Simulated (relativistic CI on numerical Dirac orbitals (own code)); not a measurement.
**One change at a time: Rf80+**

Base calculation: Dirac-Coulomb-Breit CI, KLI orbitals optimised for each configuration, QED by a radiative potential, unscaled Slater integrals.

Configuration list (outside the closed core [Ne]): 3s2 3p6 3d6, 3s2 3p5 3d7, 3s2 3p4 3d8, 3s 3p6 3d7, 3p6 3d8, 3s 3p5 3d8, 3s2 3p6 3d5 4s, 3s2 3p6 3d5 4p, 3s2 3p4 3d7 4s, 3s2 3p6 3d5 4d, 3s2 3p5 3d6 4s, 3s2 3p6 3d5 4f, 3s2 3p6 3d4 4s2, 3s2 3p6 3d5 5s, 3s2 3p5 3d5 4s2, 3s 3p6 3d6 4s. Levels of other configurations are missing.

The lowest level and the first level of each name with at least 55 % of one term (blank where a level has no safe partner in the second run):

| Level | Base (eV) | Shift (eV) |
| --- | --- | --- |
| 3s2 3p6 3d6 3F_4 | 0.00 | 0.00 |
| 3s2 3p6 3d6 3P_0 | 47.41 | -5.28 |
| 3s2 3p6 3d6 3H_6 | 348.01 | +12.17 |
| 3s2 3p6 3d6 3G_5 | 349.47 | +9.43 |
| 3s2 3p6 3d6 3F_3 | 391.10 | +4.48 |
| 3s2 3p6 3d6 3P_1 | 391.67 | +1.63 |
| 3s2 3p6 3d6 5D_2 | 686.46 | +8.78 |
| 3s2 3p6 3d6 5D_0 | 690.35 | +7.45 |
| 3s2 3p6 3d6 3H_5 | 698.17 | +15.34 |
| 3s2 3p6 3d6 1I_6 | 700.97 | +18.74 |
| 3s2 3p6 3d6 1S_0 | 802.62 | +5.94 |
| 3s2 3p5 3d7 3P°_0 | 871.31 | +6.31 |
| 3s2 3p5 3d7 3F°_4 | 896.30 | +7.11 |
| 3s2 3p5 3d7 5G°_5 | 1201.70 | +15.96 |
| 3s2 3p5 3d7 3I°_7 | 1227.50 | +22.40 |

At this charge energies of transitions that change n are usually good to better than 1 %, and those within a shell (Δn = 0) to a few per cent.

**Question.** One thing was changed in a second run, which moved the levels as shown. Which?
A. Breit term removed
B. QED terms removed
C. P86 correlation estimate
D. one mean potential for all configurations
E. configuration mixing switched off

**Answer.** A. Breit term removed. The Breit term mainly narrows fine-structure intervals, so removing it widens them.

LS names give the leading component of a level, which can be under half, so a name can repeat, a term be missing and a line seem to break the LS rules.

Timing: of two timed runs behind this, the shorter needed 1.7 s of wall time and the longer 2.3 s, on one thread (processor not recorded).
